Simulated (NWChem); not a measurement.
|  | SMILES | formula | geometry optimised at |
|---|---|---|---|
| A | [SnH2]([NH2])[CH]=C | C2H7NSn | PBE0/def2-SVP |
| B | [NH2][MgH] | MgNH3 | PBE0-D3(BJ)/def2-TZVP |
| C | F[Si](F)(Cl)Br | SiBrClF2 | PBE0/def2-SVP |
| D | O[SiH](O)I | SiH3O2I | PBE0/def2-SVP |

Problem. Rank by dipole moment, lowest first, as NWChem gives it at TPSS/def2-SVP; def2 core potentials past Kr. Flexible species stand in one conformer each, which need not be the lowest.

Solution. C (0.71 D), B (1.18 D), A (1.65 D), D (2.25 D)
